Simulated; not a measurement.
Ideal-gas functions of `N#[C][GeH]([F])[Cl]` at 600 K and 1 bar, from a frequency run at PBE0-D4/def2-TZVP.

Molar mass 154.09 g/mol, point group C1 (symmetry number 1), electronic degeneracy 1, moments of inertia 139.315, 243.241, 335.943 u Å². Harmonic wavenumbers (cm⁻¹, unscaled): 103, 146, 195, 331, 340, 456, 506, 710, 719, 745, 2243, 2342.

Use S(trans) = R[1.5 ln M + 2.5 ln T − 1.1517]; rotational temperatures θ = 24.2544 K / I; S(rot) = R[ln(√π/σ · √(T³/θAθBθC)) + 1.5]; for each mode x = 1.438777 ν̃/T, S = R[x/(eˣ − 1) − ln(1 − e⁻ˣ)] and H = RT x/(eˣ − 1); 1 cm⁻¹ = 0.0119627 kJ/mol; R = 8.31446 J/(mol·K).

By hand: the entropy, in J/(mol·K).

Translation 186.2. Rotation: θ = 0.1741, 0.0997, 0.0722 K, giving 124.8. Vibration, mode by mode: 19.96, 17.08, 14.71, 10.45, 10.24, 7.97, 7.20, 4.83, 4.74, 4.51, 0.25, 0.20, in all 102.1. Electronic 0.0. Sum 413.1 J/(mol·K).

By hand: H − E and G − E in kJ/mol, counted from the electronic energy.

Zero-point energy ½ × 8836 × 0.0119627 = 52.9; thermal vibration 30.1; translation, rotation and pV give 4 RT = 20.0. H − E = 103.0 kJ/mol, and G − E = 103.0 − 600 × 413.1/1000 = -144.9 kJ/mol.

Vibration gives 25 % of the entropy, 37.0 J/(mol·K) of it from the modes under 150 cm⁻¹: soft modes count most, and the harmonic formula is weakest for them. The sum counts one conformer and one mirror image; others add a mixing term.

Wall times of runs on this molecule (6 atoms): PBE0-D4/def2-TZVP relaxation, 21 s; PBE0-D4/def2-TZVP vibrational analysis, 75 s. They ran on 4 threads of Arm Neoverse V1. The hosts were shared, and the program was a development build.
